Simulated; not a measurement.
Reaction (redistribution): `[OH][Al]([Cl])[Br]` + `N[SiH](F)CO` → `O[CH2][Al]([OH])[Cl]` + `N[SiH](F)Br`

Gas-phase electronic energies from the program, PBE0-D4/def2-TZVP geometries. CCSD(T)/CBS is the MP2 limit (def2-TZVPP, def2-QZVPP) plus CCSD(T) − MP2 in def2-TZVPP, frozen cores. Functionals use def2-TZVPP. B3LYP here is the variant with VWN-RPA as its local correlation; programs differ in this. For Br outer-core shells are correlated without core-valence functions, which leaves a few kJ/mol of doubt a bond. Scalar relativity is left out up to krypton. One conformer a species, not always the lowest.

**Question.** Is it downhill or uphill in electronic energy at CCSD(T)/CBS, and by how much? (Estimate.)

**Answer.** The program gave: Uphill: ΔE = +65.9 kJ/mol.

**Question.** What do these levels give: r2SCAN-D4, B3LYP-D4, ωB97X-V, PBE, PBE0, B3LYP, SCS-MP2/def2-TZVPP, CCSD/def2-TZVPP, CCSD(T)/def2-TZVPP, HF/def2-QZVPP, MP2/def2-QZVPP, CCSD/CBS(def2)? (Estimate.)

**Answer.** Computed: r2SCAN-D4 62.5, B3LYP-D4 61.4, ωB97X-V 64.0, PBE 54.0, PBE0 60.4, B3LYP 60.9, SCS-MP2/def2-TZVPP 68.1, CCSD/def2-TZVPP 69.3, CCSD(T)/def2-TZVPP 67.6, HF/def2-QZVPP 76.6, MP2/def2-QZVPP 66.1, CCSD/CBS(def2) 67.7 kJ/mol.

Largest T1 diagnostic among the species: 0.011.

From PBE to PBE0 (25 % exact exchange), in def2-TZVPP and without D4, ΔE moves by +6.5 kJ/mol. In def2-TZVPP, CCSD(T) changes the Hartree–Fock value by −9.2 kJ/mol (the triples alone add −1.8 kJ/mol) and MP2 changes it by −9.7 kJ/mol.

Wall times of runs on species here (5 to 11 atoms): PBE0-D4/def2-TZVPP single point (4 runs), 1.3 to 6 s each; wB97X-V/def2-TZVPP single point (4 runs), 3.2 to 15 s each; MP2/def2-QZVPP single point (3 runs), 9.5 to 28 s each; PBE0-D4/def2-TZVP vibrational analysis (3 runs), 67 s to 2.7 min each. They ran on 2 to 4 threads of various AMD EPYC and Intel Xeon processors (where recorded). Some hosts were shared, and the program was a development build.
